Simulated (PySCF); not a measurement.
Electron correlation in Rn(2+) (radon, charge +2)

[Xe] 4f14 5d10 6s2 6p3 7s1, high-spin 5S determinant (an excited configuration). Calculation: PySCF 2.14, in aug-cc-pVQZ-PP with ECP60MDF (7s7p5d3f2g, 92 functions); a scalar-relativistic core potential. Frozen: 5s2 5p6 5d10; 6 electrons correlated.

MP2 pair energies summed by pair of shells (mhartree):

```tsv
pair	energy	share (%)
6s-6p	-40.32	51.4
6p-6p	-13.09	16.7
6p-7s	-11.29	14.4
6s-6s	-7.26	9.3
6s-7s	-6.44	8.2
```

Total MP2 correlation energy: -78.40 mhartree.

Same-spin part -27.87 and opposite-spin part -50.53 mhartree; SCS-MP2 scales them by 1/3 and 6/5 to -69.93 mhartree.

Spin-orbit coupling is strong in this species, so the high-spin LS determinant is a model state.
